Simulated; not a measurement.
Tc+, configuration [Ar] 3d10 4s2 4p5 4d5 5s1 5p1 (not the ground configuration).

Calculated with a radial shooting solver on a logarithmic mesh with Libxc functionals: scalar-relativistic Kohn-Sham, HCTH/407, spin-polarised, spherical densities, point nucleus; open shells are filled with parallel spins first (spin-orbit coupling, left out, can overturn this in heavy ions).

Energy parts (eV):
| part | energy |
|---|---|
| total | -116644.539 |
| kinetic | 120432.850 |
| electron-nucleus | -280518.169 |
| Hartree | 47004.151 |
| exchange-correlation | -3563.372 |

Orbitals (lengths in bohr, moments of r in powers of bohr):
| orbital | occ. | eigenvalue (eV) | <r^2> |
|---|---|---|---|
| 1s up | 1 | -20877.70 | 0.001588 |
| 1s down | 1 | -20877.44 | 0.001588 |
| 2s up | 1 | -2997.051 | 0.02638 |
| 2s down | 1 | -2996.057 | 0.02638 |
| 2p up | 3 | -2686.037 | 0.02075 |
| 2p down | 3 | -2685.159 | 0.02075 |
| 3s up | 1 | -535.8902 | 0.1972 |
| 3s down | 1 | -535.2711 | 0.1970 |
| 3p up | 3 | -433.5910 | 0.2010 |
| 3p down | 3 | -432.8634 | 0.2006 |
| 3d up | 5 | -267.8854 | 0.1899 |
| 3d down | 5 | -266.8320 | 0.1891 |
| 4s up | 1 | -90.0318 | 1.244 |
| 4s down | 1 | -83.9463 | 1.237 |
| 4p up | 3 | -61.6878 | 1.514 |
| 4p down | 2 | -55.4601 | 1.537 |
| 4d up | 5 | -21.2191 | 2.742 |
| 4d down | 0 | -15.8348 | 2.846 |
| 5s up | 1 | -14.5631 | 8.683 |
| 5s down | 0 | -10.4820 | 5.595 |
| 5p up | 1 | -9.0699 | 12.96 |
| 6s up | 0 | -4.0941 | 55.56 |

The highest occupied level is 5p up at -9.070 eV. The configuration is held as typed, so some empty levels lie below it. Summed over all electrons, <r^2> = 49.13 bohr^2, which gives a Langevin (diamagnetic) susceptibility term of -38.9 x 10^-6 cm^3/mol. Spin moment in Bohr magnetons: 8. The density falls to 0.001 e/bohr^3 at r = 4.49 bohr.

Timing: the run behind this needed 0.37 s (wall time) on one thread (processor not recorded).
